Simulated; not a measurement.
C$_{3}$H$_{5}$BrO (`C=C(Br)CO`), relaxed with RKS PBE-D4/def2-SVP from a rough embedded geometry. The force threshold is 0.03 eV/Å; the program also tests the step.

Total charge 0; spin multiplicity 1.

Start:

```xyz
10

C    -0.666   -0.496    1.354
C    -0.022    0.223    0.494
Br    0.323    2.004    0.834
C     0.580   -0.234   -0.801
O    -0.077    0.304   -1.927
H    -1.138   -0.089    2.280
H    -0.930   -1.536    1.159
H     0.413   -1.343   -0.886
H     1.627   -0.097   -0.803
H    -0.110    1.266   -1.703
```

Question: By how much does the energy fall, and how many steps does the optimiser take? (Estimate.)

Answer: The calculation gave: 7.06 kcal/mol, in 7 steps, 1 of them rejected.

Question: Which bonds change most? (Best estimate.)

Answer: Computed: C2–Br3 from 1.846 to 1.926 Å; C4–H9 from 1.056 to 1.121 Å; C1–C2 from 1.293 to 1.340 Å; C1–H6 from 1.117 to 1.099 Å.

Question: Give the relaxed structure. (Estimate.)

Answer: The calculation gave: 
```xyz
10

C    -0.691   -0.536    1.416
C    -0.071    0.205    0.487
Br    0.165    2.098    0.759
C     0.512   -0.265   -0.824
O    -0.021    0.393   -1.950
H    -1.064   -0.116    2.361
H    -0.833   -1.614    1.235
H     0.281   -1.345   -0.932
H     1.627   -0.171   -0.762
H     0.096    1.351   -1.788
```
